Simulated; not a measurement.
PBE exchange is replaced step by step with exact exchange (0 % is PBE, 25 % PBE0; no dispersion term), basis def2-SVP. System: Pt(allyl)Cl(PH3) (C₃H₈ClPPt). The state is a singlet with charge 0. Geometry: B3LYP-D4/def2-SVP, each spin state at its own.

The relaxed triplet has other bonds than the singlet, so its gap is one between isomers.

Geometry of the singlet:

Cartesian coordinates in Å:
```
Pt 0.2588 -0.0080 -0.4756
C 0.6575 -2.0580 0.1770
C -0.5263 -1.5644 0.7793
C -0.4642 -0.3554 1.5321
H 1.6215 -1.9616 0.6883
H 0.5887 -2.8602 -0.5613
H -1.4988 -1.9501 0.4540
H 0.3961 -0.1623 2.1836
H -1.4030 0.0992 1.8618
Cl 1.4138 0.0128 -2.5617
P -0.1816 2.2179 -0.9009
H -0.8458 2.5046 -2.1171
H 0.9408 3.0695 -1.0412
H -0.9575 3.0161 -0.0184
```

In the def2 sets Pt takes a core potential; there is no spin–orbit coupling.

```tsv
exact exchange (%)	HOMO (eV)	LUMO (eV)	gap (eV)	triplet − singlet (kJ/mol)
10	-5.71	-1.27	4.44	207.9
15	-5.97	-1.09	4.88	208.3
40	-7.23	-0.18	7.05	207.1
```

Cost: 6 timed runs behind this (inputs of 14 atoms) took 4.8 to 10 s of wall time each (median 7.3 s), on 4 threads of Arm Neoverse N1. Launch command: `dft run in.yaml --threads 4 --pin off --events-out ev --progress --plain --max-ram 8704MiB`. The hosts were shared, so the times are rough. The program was a development build.
